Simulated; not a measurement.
Reactions of `C[NH][Ga]([CH3])[CH3]`.

Gas-phase electronic energies from the program, PBE0-D4/def2-TZVP geometries. CCSD(T)/CBS adds triple-zeta CCSD(T) − MP2 to the extrapolated MP2 energy (def2 sets, frozen cores). This one scheme is used for every species. DFT in def2-TZVPP. No spin–orbit coupling; open shells (•) take unrestricted orbitals. For Ga, Ge outer-core shells are correlated without core-valence functions, which leaves a few kJ/mol of doubt a bond. Scalar relativity is left out up to krypton. One conformer a species, not always the lowest.

```json
{"reaction": "`C[NH][Ga]([CH3])[CH3]` → `[CH2]` (triplet) + `C[NH][GaH][CH3]`", "PBE0-D4 (eV)": "4.80", "r2SCAN-D4 (eV)": "4.61", "ωB97X-V (eV)": "4.93", "MP2/CBS(def2) (eV)": "5.05"}
{"reaction": "`C[NH][Ga]([CH3])[CH3]` → `[CH3][Ga][CH3]`• + `C[NH]`•", "PBE0-D4 (eV)": "3.80", "r2SCAN-D4 (eV)": "3.69", "ωB97X-V (eV)": "3.96", "MP2/CBS(def2) (eV)": "4.45"}
{"reaction": "`C[NH][Ga]([CH3])[CH3]` + `C[C](=N)[GeH3]` → `C/[C]([GeH3])=[N]\\[Ga]([CH3])[CH3]` + CH₃NH₂", "PBE0-D4 (eV)": "0.16", "r2SCAN-D4 (eV)": "0.16", "ωB97X-V (eV)": "0.21", "MP2/CBS(def2) (eV)": "0.20"}
{"reaction": "`C[NH][Ga]([CH3])[CH3]` + `C[O][Ge]([NH2])([O]C)[O]C` → `C[NH][Ge]([O]C)([O]C)[O]C` + `[CH3][Ga]([CH3])[NH2]`", "PBE0-D4 (eV)": "0.01", "r2SCAN-D4 (eV)": "0.02", "ωB97X-V (eV)": "0.00", "MP2/CBS(def2) (eV)": "0.01"}
{"reaction": "`C[NH][Ga]([CH3])[CH3]` + `[CH3][Ga]([CH3])[OH]` → `[CH3][Ga]([CH3])[O][Ga]([CH3])[CH3]` + CH₃NH₂", "PBE0-D4 (eV)": "-0.24", "r2SCAN-D4 (eV)": "-0.25", "ωB97X-V (eV)": "-0.26", "MP2/CBS(def2) (eV)": "-0.24"}
{"reaction": "`C[NH][Ga]([CH3])[CH3]` + `CN(C)N` → `CN(C)[NH][Ga]([CH3])[CH3]` + CH₃NH₂", "PBE0-D4 (eV)": "-0.02", "r2SCAN-D4 (eV)": "-0.01", "ωB97X-V (eV)": "-0.01", "MP2/CBS(def2) (eV)": "-0.03"}
```

Q: Give the CCSD(T)/CBS values in the same order. (An estimate is asked.)

A: the program gave: 4.89, 4.15, 0.22, 0.01, -0.23, -0.01 eV.

Largest T1 diagnostic: 0.014, for `C/[C]([GeH3])=[N]\[Ga]([CH3])[CH3]`.

Wall-clock times of runs on species here (3 to 22 atoms): PBE0-D4/def2-TZVPP single point (15 runs), 0.5 to 7.5 s each on 2 to 6 threads, plus one NVIDIA H100 GPU for 6 of the runs; PBE0-D4/def2-TZVP vibrational analysis (8 runs), 1.9 s to 3 min each on 2 to 4 threads, plus one NVIDIA H100 GPU for one of the runs. They ran on various AMD EPYC and Arm Neoverse processors (where recorded). Some hosts and some GPUs were shared, and the program was a development build.
